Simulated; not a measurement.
Consider the formal exchange of groups at the Al–F bond: `[F][AlH][SeH]` + `CC(N)[SiH2]N` → `N[SiH2][AlH][SeH]` + `CC(N)F`.

Calculated with an electronic-structure code (gas phase, PBE0-D4/def2-TZVP geometries, no zero-point term in ΔE). CBS: MP2 limit from def2 TZ/QZ plus the TZ coupled-cluster correction, frozen cores. Functionals use def2-TZVPP. For Se outer-core shells are correlated without core-valence functions, which leaves a few kJ/mol of doubt a bond. Scalar relativity is left out up to krypton. Each species was taken in one conformer, which may not be the lowest.

| species | PBE0 energy (Eh) |
| --- | --- |
| `[F][AlH][SeH]` | -2744.70077 |
| `CC(N)[SiH2]N` | -480.98810 |
| `N[SiH2][AlH][SeH]` | -2991.34912 |
| `CC(N)F` | -234.27019 |

Task: Work out ΔE.

Result: ΔE = (-2991.34912) + (-234.27019) − (-2744.70077) − (-480.98810) = 0.06956 Eh = +182.6 kJ/mol. CCSD(T)/CBS gives +212.4 kJ/mol.

Largest T1 diagnostic among the species: 0.011.

In def2-TZVPP, CCSD(T) changes the Hartree–Fock value by +7.7 kJ/mol (the triples alone add −1.2 kJ/mol) and MP2 changes it by +26.2 kJ/mol. From PBE to PBE0 (25 % exact exchange), in def2-TZVPP and without D4, ΔE moves by +8.2 kJ/mol.

Wall-clock times of runs on species here (5 to 15 atoms): PBE0-D4/def2-TZVPP single point (4 runs), 2 to 4.2 s each on 2 to 4 threads; CCSD(T)/def2-TZVPP single point (4 runs), 4.8 s to 12 min each on 2 to 4 threads, plus one NVIDIA H100 GPU for one of the runs. They ran on various AMD EPYC and Arm Neoverse processors. The hosts and some GPUs were shared, and the program was a development build.
